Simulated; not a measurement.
Molecule: C₂H₅BBr, net charge 0, doublet state. It need not be the lowest isomer of its formula. 
Coordinates optimised at B3LYP-D3(BJ)/def2-TZVP:
```xyz
9

B      0.0633    -0.7932     0.5585
C      1.4310    -1.4243     0.7478
C     -1.2706    -1.3075     1.1830
Br    -0.0089     0.7992    -0.5721
H      2.3339    -1.0347     0.2928
H      1.5711    -2.3110     1.3587
H     -1.1342    -2.1915     1.8086
H     -1.9942    -1.5505     0.3986
H     -1.7429    -0.5269     1.7872
```
Charge 0, spin multiplicity 2.

Computed values are from the program. Valence correlation only, unless marked. Open shells are spin-unrestricted. No spin-orbit coupling. The frozen core is the preceding noble-gas configuration, with the filled d and f shells of earlier blocks. No relativistic terms. Basis-set limits of correlation are two-point, X^-3; Hartree-Fock from the larger set. [CCSD(T)-MP2]/basis is that difference in the basis named.

```json
{
 "atomisation energy De": "793.8 kcal/mol at RI-MP2/CBS(cc-pVTZ,cc-pVQZ)+[CCSD(T)-MP2]/cc-pVTZ",
 "total_energy": "-2676.5844 Eh at RI-MP2/CBS(cc-pVTZ,cc-pVQZ)+[CCSD(T)-MP2]/cc-pVTZ",
 "dipole_moment": "1.92 D at CCSD(T)/aug-cc-pVDZ",
 "T1 diagnostic": "0.014 at CCSD/cc-pVTZ"
}
```
